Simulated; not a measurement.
Isolated molecules relaxed with PBE0-D4/def2-TZVP; ΔE leaves out vibrations. CCSD(T)/CBS is the MP2 limit (def2-TZVPP, def2-QZVPP) plus CCSD(T) − MP2 in def2-TZVPP, frozen cores. This one scheme is used for every species. DFT in def2-TZVPP. One conformer a species, not always the lowest.

`B[SiH](C)B[SiH3]` → `BB[SiH3]` + `C[SiH]`  (silylene formation by 1,1-elimination)

Problem. Is it downhill or uphill in electronic energy at CCSD(T)/CBS, and by how much? (Best estimate.)

Solution. The calculation gave: Uphill: ΔE = +2.01 eV.

Problem. What do these levels give: r2SCAN-D4, ωB97M-V, B2PLYP, PBE0, HF/def2-TZVPP, MP2/def2-TZVPP, CCSD/def2-TZVPP, CCSD(T)/def2-TZVPP, HF/def2-QZVPP, SCS-MP2/def2-QZVPP, HF/CBS(def2), CCSD/CBS(def2)? (Best estimate.)

Solution. The program gave: r2SCAN-D4 2.13, ωB97M-V 1.86, B2PLYP 1.85, PBE0 2.01, HF/def2-TZVPP 1.69, MP2/def2-TZVPP 2.08, CCSD/def2-TZVPP 1.90, CCSD(T)/def2-TZVPP 1.96, HF/def2-QZVPP 1.69, SCS-MP2/def2-QZVPP 1.99, HF/CBS(def2) 1.69, CCSD/CBS(def2) 1.94 eV.

Largest T1 diagnostic among the species: 0.015.

The D4 term adds +0.19 eV with B3LYP and +0.11 eV with PBE0; it sums over pairs of atoms, weighted by their polarisabilities, and B3LYP, whose exchange is more repulsive, gets the larger term. In def2-TZVPP, CCSD(T) changes the Hartree–Fock value by +0.27 eV (the triples alone add +0.06 eV) and MP2 changes it by +0.39 eV. From PBE to PBE0 (25 % exact exchange), in def2-TZVPP and without D4, ΔE moves by +0.09 eV.

B3LYP here is the variant with VWN-RPA as its local correlation; programs differ in this.

Wall times of runs on species here (6 to 15 atoms): PBE0-D4/def2-TZVPP single point (3 runs), 0.9 to 3.1 s each on 2 to 4 threads; wB97M-V/def2-TZVPP single point (3 runs), 3.5 to 11 s each on 2 to 4 threads; PBE0-D4/def2-TZVP relaxation (3 runs), 9 to 83 s each on 2 to 4 threads; CCSD(T)/def2-QZVPP single point, 3.9 min on 2 threads. They ran on Intel Xeon Platinum 8488C or Intel Xeon Platinum 8581C (where recorded). Some hosts were shared, and the program was a development build.
